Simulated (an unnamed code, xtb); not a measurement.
One start, two levels: [SnCl2]+ (intended: bonds Sn1–Cl2, Sn1–Cl3), every atom displaced at random, sigma 0.30 A.

```xyz
3

Sn     0.5761     0.1407     0.8923
Cl    -1.7049     0.9230    -0.8109
Cl     1.1288    -1.0638    -0.0814
```
Charge +1, spin multiplicity 2.

With GFN2-xTB (xtb) the first stationary point (minimum) lies 254.9 kcal/mol below the start; the intended bonds are there; point group C2v.

Task: What does PBE0/def2-TZVP with def2 ECPs, unrestricted as run in the unnamed code give from the same start?

Result: The same connectivity: the first stationary point (minimum) lies 234.6 kcal/mol below the start; the intended bonds are there; point group C2v.
Distances (Å): Sn1–Cl2 2.272, Sn1–Cl3 2.272; angles (°): Cl2–Sn1–Cl3 119.9. Spin–orbit coupling is left out, which matters for heavy atoms.
GFN2-xTB: This xTB method has no spin polarisation; the multiplicity only sets the occupations.
PBE0: <S²> = 0.76. Bonds are judged by distance (1.2 times the sum of covalent radii, 1.32 for bridging hydrogen, 1.5 where pieces are held stiffly; atoms across a flat four-ring of two O, N, S or halogen bridges, and doubly bridged s-block atoms, are not joined).
